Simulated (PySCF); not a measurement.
Ranking problems on computed properties.

Each SMILES stands for a single optimised conformer of the isolated species, non-relativistic unless stated. Electronic properties by PySCF.

Dipoles, sizes and rotational constants follow the conformer. The torsions of the flexible species, by atom-mapped SMILES:
- `[CH3:1][CH2:2][CH2:3][NH2+:4][CH3:5]`: C1–C2–C3–N4 180°, C2–C3–N4–C5 180°
- `[CH3:1][C:2]#[C:3][PH:4][CH:5]1[CH2:6][CH2:7]1`: C3–P4–C5–C6 97°
- `[CH3:1][CH:2]([CH3:3])[CH2:4][NH3+:5]`: C1–C2–C4–N5 62°
- `[CH:1]#[C:2][c:3]1[n:4][cH:5][cH:6][n:7]1[SiH2:8][PH:9]`: C6–N7–Si8–P9 -7°, H–P9–Si8–N7 173°
- `[F:1][CH:2][c:3]1[cH:4][n:5][s:6][n:7]1`: F1–C2–C3–C4 0°
- `[CH2:1][C@@H:2]1[CH2:3][Si@@:4]([CH3:5])([NH2:6])[O:7]1`: H–N6–Si4–C3 -137°, H–N6–Si4–C3 73°
- `[CH2:1]=[CH:2][CH2:3][CH2:4][S:5][CH3:6]`: C1–C2–C3–C4 -117°, C2–C3–C4–S5 -177°, C3–C4–S5–C6 -73°

Problem. Rank by lowest triplet excitation (Tamm–Dancoff), highest first (TDA CAM-B3LYP/def2-SVPD at GFN2-xTB geometries).
A. `CC(C[NH3+])C`
B. `CC#CPC1CC1`
C. `Cc1c[pH]c(C)c1`
D. `CCC[NH2+]C`

Solution. D (8.67 eV), A (8.53 eV), B (4.91 eV), C (3.04 eV).

Problem. Rank by electronic spatial extent ⟨r²⟩ about the centre of nuclear charge, highest first (CAM-B3LYP/def2-SVPD at GFN2-xTB geometries).
A. `CCC[NH2+]C`
B. `Cc1c[pH]c(C)c1`
C. `CC(C)C[NH3+]`
D. `CC#CPC1CC1`

Solution. D (1340 bohr²), B (983 bohr²), A (672 bohr²), C (491 bohr²).

Problem. Give the two extremes of that set in Å².

Solution. `CC(C)C[NH3+]`: 138 Å²; `CC#CPC1CC1`: 375 Å².

Problem. Rank by isotropic g value, lowest first (unrestricted B3LYP/pcH-1, mean-field spin–orbit at GFN2-xTB geometries).
A. `n1cc(ns1)[CH]F` [radical]
B. `N#C[C+]1[CH]C1` [radical]
C. `c1cn(c(C#C)n1)[SiH2][PH]` [radical]
D. `[CH2][C@@H]1C[Si@@](C)(N)O1` [radical]

Solution. D (2.00257), B (2.00370), A (2.00437), C (2.01120).

Problem. By how much do the two ends of that ranking differ?

Solution. By 0.00863, between `C#Cc1nccn1[SiH2][PH]` [doublet state] and `[CH2][C@@H]1C[Si@@](C)(N)O1` [doublet state].

Problem. Rank by smallest rotational constant, lowest first (GFN2-xTB).
A. `CSCCC=C`
B. `C#Cc1nccn1[SiH2][PH]` [radical]
C. `CC#CPC1CC1`
D. `[CH2][C@@H]1C[Si@@](C)(N)O1` [radical]
E. `CCC[NH2+]C`
F. `s1ncc(n1)[CH]F` [radical]
G. `N#C[C+]1[CH]C1` [radical]

Solution. B (0.605 GHz), C (0.880 GHz), A (1.106 GHz), F (1.233 GHz), D (1.432 GHz), E (1.899 GHz), G (2.990 GHz).

Problem. Rank by HOMO–LUMO gap, lowest first (CAM-B3LYP/def2-SVPD at GFN2-xTB geometries).
A. `CC#CPC1CC1`
B. `CC1=CPC(C)=C1`
C. `CCC[NH2+]C`
D. `CC(C)C[NH3+]`

Solution. B (7.82 eV), A (9.14 eV), D (11.41 eV), C (11.54 eV).

Problem. Give the two extremes of that set in kcal/mol.

Solution. `Cc1c[pH]c(C)c1`: 180 kcal/mol; `CCC[NH2+]C`: 266 kcal/mol.

Problem. Rank by lowest singlet excitation, lowest first (TDDFT CAM-B3LYP/def2-SVPD at GFN2-xTB geometries).
A. `CC#CPC1CC1`
B. `CCC[NH2+]C`
C. `CC(C)C[NH3+]`
D. `Cc1c[pH]c(C)c1`

Solution. D (4.72 eV), A (5.54 eV), C (8.62 eV), B (8.80 eV).

Problem. Give the two extremes of that set as wavelengths.

Solution. `Cc1c[pH]c(C)c1`: 263 nm; `CCC[NH2+]C`: 141 nm.

Cost: 9 timed runs behind this (inputs of 8 to 17 atoms) took 14 s to 2.5 min of wall time each (median 44 s), on one thread of Arm Neoverse V1 or Arm Neoverse V2 (where recorded). Some hosts were shared with other jobs.
